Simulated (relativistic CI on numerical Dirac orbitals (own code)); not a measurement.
Electric-dipole lines of Ac XVI

Method of calculation: Dirac-Coulomb-Breit CI, orbitals from a KLI potential per configuration, QED by a radiative potential, unscaled Slater integrals (own radial code, finite nucleus).

Configurations in the expansion (outside the closed core [Kr] 4d10 4f14): 5s²5p⁶5d⁶, 5s²5p⁶5d⁵5f, 5s²5p⁵5d⁷, 5s²5p⁶5d⁵6s, 5s²5p⁶5d⁵6p, 5s²5p⁶5d⁵5g, 5s5p⁶5d⁷, 5s²5p⁵5d⁶5f, 5s²5p⁶5d⁴5f6s, 5s²5p⁶5d⁴6s6p, 5s²5p⁵5d⁶5g, 5s²5p⁶5d⁵7s, 5s5p⁶5d⁶5f, 5s²5p⁶5d⁵8s, 5s²5p⁶5d⁴6s², 5s²5p⁶5d³5f6s², 5s²5p⁶5d³6s²6p, 5s²5p⁶5d³5g6s², 5p⁶5d⁸, 5p⁵5d⁹, 5s5p⁶5d⁵6s², 5s5p⁶5d⁴5f6s², 5s5p⁶5d⁴6s²6p, 5s5p⁶5d⁴5g6s². Double excitations out of closed p, d and f shells are left out; levels of such configurations are missing from the list, as are those of other unlisted configurations, and high levels can miss mixing partners. These lack a partner that the ground configuration has and come out too high: 5s²5p⁵5d⁶5f, 5s²5p⁵5d⁶5g.

```tsv
λ vac (nm)	Lower	Upper	A (s⁻¹)	gf	Branching (%)
10.456	5s²5p⁶5d⁶ ⁵D4 [1]	5s²5p⁶5d⁵6p ⁷P°4 [400]	2.09e+10	3.08e-01	44.5
10.851	5s²5p⁶5d⁶ ⁵D4 [1]	5s²5p⁶5d⁵6p ³D°3 [310]	1.38e+11	1.70e+00	80.4
10.859	5s²5p⁶5d⁶ ³P2 [2]	5s²5p⁶5d⁵6p ⁵P°1 [345]	5.29e+10	2.80e-01	36.4
10.880	5s²5p⁶5d⁶ ⁵D4 [1]	5s²5p⁶5d⁵5f ³F°3 [302]	1.40e+10	1.74e-01	59.6
10.922	5s²5p⁶5d⁶ ⁵D4 [1]	5s²5p⁶5d⁵6p ⁷P°4 [294]	1.88e+10	3.03e-01	44.8
11.002	5s²5p⁶5d⁶ ³P2 [2]	5s²5p⁶5d⁵6p ³P°2 [311]	2.97e+10	2.70e-01	63.9
11.033	5s²5p⁶5d⁶ ³P2 [2]	5s²5p⁶5d⁵6p ⁵P°2 [305]	4.54e+10	4.14e-01	68.2
11.164	5s²5p⁶5d⁶ ³P0 [3]	5s²5p⁶5d⁵6p ⁵P°1 [345]	4.33e+10	2.43e-01	29.8
11.263	5s²5p⁶5d⁶ ⁵D4 [5]	5s²5p⁶5d⁵6p ⁵D°4 [358]	1.22e+10	2.08e-01	28.2
11.285	5s²5p⁶5d⁶ ⁵D4 [5]	5s²5p⁶5d⁵5f ¹H°5 [355]	9.79e+09	2.06e-01	42.2
11.323	5s²5p⁶5d⁶ ³P2 [2]	5s²5p⁶5d⁵5f ³F°3 [246]	1.34e+10	1.80e-01	58.3
11.426	5s²5p⁶5d⁶ ³P2 [2]	5s²5p⁶5d⁵5f ³D°3 [227]	1.38e+10	1.89e-01	57.5
11.427	5s²5p⁶5d⁶ ⁵D3 [4]	5s²5p⁶5d⁵5f ³H°4 [303]	1.47e+10	2.58e-01	46.0
11.435	5s²5p⁶5d⁶ ⁵D4 [1]	5s²5p⁶5d⁵5f ⁵G°4 [195]	2.32e+10	4.10e-01	77.3
11.449	5s²5p⁶5d⁶ ⁵D3 [4]	5s²5p⁶5d⁵5f ³H°4 [297]	1.37e+10	2.43e-01	53.5
11.457	5s²5p⁶5d⁶ ³P0 [3]	5s²5p⁶5d⁵5f ⁵F°1 [279]	2.92e+10	1.72e-01	62.5
11.459	5s²5p⁶5d⁶ ³H6 [8]	5s²5p⁶5d⁵5f ¹I°6 [352]	1.05e+10	2.68e-01	46.5
11.480	5s²5p⁶5d⁶ ³P2 [2]	5s²5p⁶5d⁵5f ⁵D°3 [220]	1.62e+10	2.24e-01	68.8
11.500	5s²5p⁶5d⁶ ⁵D4 [1]	5s²5p⁶5d⁵6p ³F°4 [188]	2.85e+10	5.08e-01	78.7
11.505	5s²5p⁶5d⁶ ³P2 [2]	5s²5p⁶5d⁵6p ³P°1 [216]	2.91e+10	1.73e-01	81.4
11.511	5s²5p⁶5d⁶ ⁵D4 [1]	5s²5p⁶5d⁵6p ³G°5 [186]	4.38e+10	9.57e-01	85.4
11.536	5s²5p⁶5d⁶ ⁵D4 [5]	5s²5p⁶5d⁵5f ³G°5 [298]	1.29e+10	2.84e-01	33.9
11.551	5s²5p⁶5d⁶ ⁵D3 [4]	5s²5p⁶5d⁵6p ³F°3 [278]	2.36e+10	3.30e-01	48.4
11.578	5s²5p⁶5d⁶ ⁵D4 [1]	5s²5p⁶5d⁵6p ³H°5 [180]	1.31e+10	2.90e-01	73.3
11.589	5s²5p⁶5d⁶ ³G5 [7]	5s²5p⁶5d⁵6p ³H°6 [323]	2.33e+10	6.11e-01	36.1
11.594	5s²5p⁶5d⁶ ³H6 [8]	5s²5p⁶5d⁵6p ³H°6 [323]	3.56e+10	9.34e-01	55.1
11.630	5s²5p⁶5d⁶ ³H6 [8]	5s²5p⁶5d⁵5f ³K°7 [317]	1.31e+10	4.00e-01	81.2
11.659	5s²5p⁶5d⁶ ⁵D4 [1]	5s²5p⁶5d⁵5f ³D°3 [171]	1.31e+10	1.87e-01	66.7
11.659	5s²5p⁶5d⁶ ³H6 [8]	5s²5p⁶5d⁵5f ³H°5 [309]	1.26e+10	2.83e-01	57.7
11.668	5s²5p⁶5d⁶ ³P2 [2]	5s²5p⁵5d⁷ ⁵F°2 [190]	1.65e+10	1.69e-01	75.4
11.709	5s²5p⁶5d⁶ ³H6 [8]	5s²5p⁶5d⁵5f ³G°5 [298]	1.45e+10	3.27e-01	38.0
11.910	5s²5p⁶5d⁶ ⁵D4 [1]	5s²5p⁶5d⁵6p ³G°3 [142]	1.15e+10	1.71e-01	63.7
32.333	5s²5p⁶5d⁵6s ⁷S3 [35]	5s²5p⁶5d⁵6p ³D°3 [310]	1.13e+10	1.24e+00	6.6
32.760	5s²5p⁶5d⁵6s ³P2 [36]	5s²5p⁶5d⁵6p ⁵P°1 [345]	2.07e+10	1.00e+00	14.3
32.975	5s²5p⁶5d⁵6s ⁷S3 [35]	5s²5p⁶5d⁵6p ⁷P°4 [294]	2.06e+10	3.02e+00	49.1
33.112	5s²5p⁶5d⁵6s ⁷S3 [37]	5s²5p⁶5d⁵6p ⁷P°4 [400]	1.49e+10	2.21e+00	31.8
34.130	5s²5p⁶5d⁵6s ³P2 [36]	5s²5p⁶5d⁵6p ³D°3 [310]	9.70e+09	1.19e+00	5.7
34.397	5s²5p⁶5d⁵6s ³P2 [36]	5s²5p⁶5d⁵6p ⁵P°2 [305]	9.58e+09	8.49e-01	14.4
53.154	5s²5p⁶5d⁵6s ⁵G6 [41]	5s²5p⁶5d⁵6p ³G°5 [186]	2.63e+09	1.22e+00	5.1
54.074	5s²5p⁶5d⁵6s ⁷S3 [35]	5s²5p⁶5d⁵6p ³D°3 [98]	2.74e+09	8.41e-01	27.0
54.128	5s²5p⁶5d⁵6s ³I7 [64]	5s²5p⁶5d⁵6p ³H°6 [323]	4.05e+09	2.31e+00	6.3
54.453	5s²5p⁶5d⁵6s ⁵F5 [72]	5s²5p⁶5d⁵6p ⁵D°4 [358]	3.34e+09	1.34e+00	7.7
54.612	5s²5p⁶5d⁵6s ⁵G6 [41]	5s²5p⁶5d⁵6p ³H°5 [180]	1.71e+09	8.43e-01	9.6
55.857	5s²5p⁶5d⁵6s ⁷S3 [37]	5s²5p⁶5d⁵6p ⁷P°2 [136]	3.84e+09	8.99e-01	35.5
56.335	5s²5p⁶5d⁵6s ⁵G6 [41]	5s²5p⁶5d⁵6p ³H°6 [172]	1.81e+09	1.12e+00	43.0
```

Terms are leading LS components. Brackets give the number of a level in order of energy, since labels repeat. The list gives strong lines, with weight on those to low levels, without lines whose two gauges differ by over a factor of 2.5, among the lowest 400 of 10059 levels, so that lines to higher ones, which can be the strongest, are missing. Levels whose partners in the same complex of configurations lie outside the list can be far off, and so can their lines. Rates are taken at the computed energies, electric ones in the length gauge.

At this charge energies of transitions that change n are usually good to better than 1 %, and those within a shell (Δn = 0) to a few per cent. Terms inside the open d or f shell come out 10 to 20 % too wide with unscaled integrals. Levels and lines within the n = 5 or 6 shells can be off by up to 10 % or somewhat more, and those that change n by about 2 %, since core polarisation is missing.

LS names give the leading component of a level, which can be under half, so a name can repeat, a term be missing and a line seem to break the LS rules.

The run behind this took 17 s on one thread of Intel Xeon Platinum 8488C (Sapphire Rapids). The host was shared with other jobs.
